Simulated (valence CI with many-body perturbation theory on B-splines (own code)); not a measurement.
# Valence orbitals of Rn⁸⁰⁺

Level of theory: valence CI with perturbative core correlation (CI+MBPT): four valence electrons over a frozen Dirac-Fock core [He], radial functions for each j: 11 s, 11 p, 9 d, 7 f, 5 g, 2 h, 1 i, with the one-electron correlation potential Σ1 (screened to all orders), the two-electron term Σ2, the three-electron term Σ3, Breit, model QED; selected single and double excitations, second order for the rest (own B-spline code, finite nucleus).

The last digits are not significant, and no measured levels were compared; by estimate large intervals hold to a few tenths of a per cent, small ones and those within an open d or f shell to about a per cent.

These are the spectroscopic orbitals of the CI (the correlating ones are not listed), shaped by the core and the other valence electrons. h is the expectation value of the core's Dirac-Fock operator, without the valence repulsion; Σ1 is computed up to l = 3 at one energy for each symmetry, that of its lowest orbital but kept below the first core excitation, so for empty shells it is not the orbital's own correlation shift; Breit and QED include the response of the core.

| Orbital | h (hartree) | Σ1 (cm⁻¹) | Breit (cm⁻¹) | QED (cm⁻¹) | ⟨r⟩ (bohr) |
| --- | --- | --- | --- | --- | --- |
| 2s1/2 | -1027.6 | -1776 | 214280 | 282552 | 0.06065 |
| 3s1/2 | -441.5 | -462 | 58385 | 80857 | 0.1439 |
| 4s1/2 | -242.45 | -183 | 22746 | 32827 | 0.2646 |
| 5s1/2 | -152.64 | -90.4 | 11266 | 16393 | 0.4221 |
| 2p1/2 | -1018.2 | -5507 | 435372 | 27516 | 0.04926 |
| 3p1/2 | -438.9 | -1303 | 112964 | 5831 | 0.1332 |
| 4p1/2 | -241.41 | -505 | 43478 | 2244 | 0.2545 |
| 5p1/2 | -152.12 | -248 | 21412 | 1099 | 0.4126 |
| 2p3/2 | -905.87 | -2597 | 121734 | 45916 | 0.05796 |
| 3p3/2 | -405.44 | -626 | 34822 | 12192 | 0.1458 |
| 4p3/2 | -227.45 | -246 | 18523 | 4943 | 0.2712 |
| 5p3/2 | -145.04 | -122 | 9347 | 2481 | 0.4334 |
| 3d3/2 | -404.63 | -279 | 3902 | -25.6 | 0.1224 |
| 4d3/2 | -227.1 | -123 | 2164 | 210 | 0.2483 |
| 5d3/2 | -144.87 | -64.2 | 1021 | 152 | 0.4110 |
| 3d5/2 | -395.89 | -217 | 1221 | 3672 | 0.1265 |
| 4d5/2 | -223.38 | -94.7 | 682 | 1745 | 0.2532 |
| 5d5/2 | -142.96 | -49.2 | 316 | 933 | 0.4170 |
| 4f5/2 | -223.3 | -20.6 | 22.4 | -424 | 0.2172 |
| 5f5/2 | -142.93 | -11.9 | 18.6 | -202 | 0.3813 |
| 4f7/2 | -221.54 | -18.6 | 6.9 | 410 | 0.2199 |
| 5f7/2 | -142.02 | -10.6 | 5.7 | 226 | 0.3844 |
| 5g7/2 | -142.01 |  | 0.1 | -141 | 0.3353 |
| 5g9/2 | -141.47 |  | 0.0 | 113 | 0.3373 |

Among the shells of the start configuration 2s2 2p2, Σ1 is largest in size for 2p1/2, where it is 0.0025 % of h.

Lowest root of each symmetry, sizes in configuration state functions:

```tsv
J	Parity	Roots	Reference	Variational	Second order	Change by selected CI (cm⁻¹)	Change by second order (cm⁻¹)
0	even	12	38	21654	21374	-34184	0
1	even	20	82	39997	74139	-26983	-29
2	even	22	91	39994	136665	-28463	-102
3	even	11	61	39995	139871	-23463	-63
4	even	5	28	39996	85796	-23748	-21
5	even	2	8	21153	57447	-20990	-11
0	odd	8	34	17492	14009	-30481	-1
1	odd	20	88	39998	74287	-37979	-17
2	odd	19	99	39998	95399	-31114	-59
3	odd	9	76	39994	138606	-26407	-64
4	odd	3	44	31771	75428	-20922	-12
```

The run behind this took 3.4 min on one thread of Arm Neoverse V2. The host was shared with other jobs.
